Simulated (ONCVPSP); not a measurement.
**Logarithmic derivatives: berkelium, ONCV**

ONCVPSP 4.0.1 input, shortened (lines: element, Z, core and valence counts, functional; n l f; lmax; l rc ep ncon nbas qcut; lloc lpopt rc5 dvloc0; l nproj debl; icmod fcfact rcfact), PBEsol, scalar-relativistic:

```
  Bk 97.00   13    5  -116133      upf
    1    0    2.00
    2    0    2.00
    2    1    6.00
    3    0    2.00
    3    1    6.00
    3    2   10.00
    4    0    2.00
    4    1    6.00
    4    2   10.00
    4    3   14.00
    5    0    2.00
    5    1    6.00
    5    2   10.00
    5    3    9.00
    6    0    2.00
    6    1    6.00
    6    2    0.50
    7    0    1.50
    3
    0    2.28    0.00    4    7    4.70
    1    2.38    0.00    4    7    7.10
    2    4.04    0.00    4    9    4.40
    3    1.06    0.00    4    7   11.30
    3    5    1.06    0.00
    0    2    0.50
    1    2    1.10
    2    1    3.50
    3    0    2.50
    2    0.50    1.00
```

The phase is arctan(r·R′/R) of the radial function R(r), unwrapped; energies in Ha, scanned from -3 to 5 Ha. A pole is an energy at which the radial function vanishes at the test radius. The pseudo phase is shifted by a multiple of π to meet the all-electron one at the reference energy, and phase errors are pseudo minus all-electron; the curves can meet again beyond the range given. Levels narrower than the energy grid can be missing from the lists of poles. Where the grid stepped over a known ghost or core level, its pole and its step of π were put in at the level’s energy.

For each channel, where are the poles, and over which energies does the pseudopotential scatter like the atom?

```
channel  radius (bohr)  reference energy (Ha)  poles, all-electron            poles, pseudo  unbroken range about the reference energy with phases within 0.05 rad  phase error 1 Ha above the reference energy (rad)
      s           2.32                  -0.14          -1.85, 3.21              -1.85, 2.94                                                              below 3.4                                             -0.004
      p           2.42                  -0.87          -0.51, 4.17              -0.51, 4.12                                                        the whole range                                             +0.000
      d           4.09                  -0.03     0.12, 1.42, 3.58  -1.76, 0.12, 1.46, 3.62                                                            -1.8 to 0.5                                             +0.013
      f           1.08                  -0.13                 4.12                     4.26                                                        the whole range                                             +0.001
```

Note: ghosts flagged at negative energy: s at -323.0 eV, p at -118.7 eV, d at -47.9 eV; no localised positive-energy state flagged. A true bound ghost makes a file unfit for plane-wave use.

Phases in the p channel:

| E (Ha) | all-electron | pseudo |
| --- | --- | --- |
| -2.98 | 1.328 | 1.328 |
| -2.76 | 1.310 | 1.310 |
| -2.54 | 1.287 | 1.287 |
| -2.32 | 1.258 | 1.258 |
| -2.10 | 1.216 | 1.216 |
| -1.88 | 1.153 | 1.153 |
| -1.66 | 1.041 | 1.041 |
| -1.44 | 0.793 | 0.793 |
| -1.22 | 0.036 | 0.036 |
| -1.00 | -1.013 | -1.013 |
| -0.78 | -1.391 | -1.391 |
| -0.56 | -1.547 | -1.547 |
| -0.34 | -1.640 | -1.640 |
| -0.12 | -1.711 | -1.711 |
| 0.10 | -1.778 | -1.778 |
| 0.32 | -1.853 | -1.853 |
| 0.54 | -1.950 | -1.950 |
| 0.76 | -2.097 | -2.097 |
| 0.98 | -2.355 | -2.355 |
| 1.20 | -2.849 | -2.850 |
| 1.42 | -3.534 | -3.535 |
| 1.64 | -4.005 | -4.006 |
| 1.86 | -4.247 | -4.248 |
| 2.08 | -4.382 | -4.383 |
| 2.30 | -4.466 | -4.467 |
| 2.52 | -4.524 | -4.525 |
| 2.74 | -4.567 | -4.568 |
| 2.96 | -4.600 | -4.602 |
| 3.18 | -4.627 | -4.629 |
| 3.40 | -4.650 | -4.652 |
| 3.62 | -4.670 | -4.672 |
| 3.84 | -4.688 | -4.691 |
| 4.06 | -4.704 | -4.708 |
| 4.28 | -4.720 | -4.725 |
| 4.50 | -4.735 | -4.741 |
| 4.72 | -4.751 | -4.759 |
| 4.94 | -4.767 | -4.777 |

The ONCVPSP run behind this needed 5.2 s of wall time on one thread (processor not recorded).
